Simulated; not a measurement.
Reaction (redistribution): `CO[Si]([SiH3])(Cl)Cl` + `OB(O)Br` → `CO[SiH](Cl)Cl` + `OB(Br)O[SiH3]`

Computed with an electronic-structure code on PBE0-D4/def2-TZVP structures; ΔE is electronic, products minus reactants. CCSD(T)/CBS adds triple-zeta CCSD(T) − MP2 to the extrapolated MP2 energy (def2 sets, frozen cores). DFT in def2-TZVPP. HSE06 is defined as in plane-wave codes. For Br outer-core shells are correlated without core-valence functions, which leaves a few kJ/mol of doubt a bond. Scalar relativity is left out up to krypton. Each species was taken in one conformer, which may not be the lowest.

(1) Is it downhill or uphill in electronic energy at CCSD(T)/CBS, and by how much? (Best estimate.)

(2) What do these levels give: HSE06-D4, BHLYP-D4, ωB97M-V, r2SCAN, HF/def2-SVP, CCSD/def2-TZVPP? (Best estimate.)

Largest T1 diagnostic among the species: 0.011.

## Answers

(1) The calculation gave: Downhill: ΔE = -91.7 kJ/mol.

(2) The calculation gave: HSE06-D4 -72.1, BHLYP-D4 -98.0, ωB97M-V -92.4, r2SCAN -85.5, HF/def2-SVP -99.7, CCSD/def2-TZVPP -94.8 kJ/mol.

From PBE to PBE0 (25 % exact exchange), in def2-TZVPP and without D4, ΔE moves by −8.2 kJ/mol. At CCSD(T), def2-SVP lies +11.1 kJ/mol from the extrapolated value and def2-TZVPP +0.4 kJ/mol.

Wall times of runs on species here (6 to 9 atoms): HSE06-D4/def2-TZVPP single point, 1.1 s on 2 threads; PBE0-D4/def2-TZVP vibrational analysis (3 runs), 32 s to 2.3 min each on 2 to 4 threads, plus one NVIDIA H100 GPU for one of the runs. They ran on AMD EPYC 7R13 or Arm Neoverse V1 (where recorded). Some hosts and some GPUs were shared with other jobs. The program was a development build.
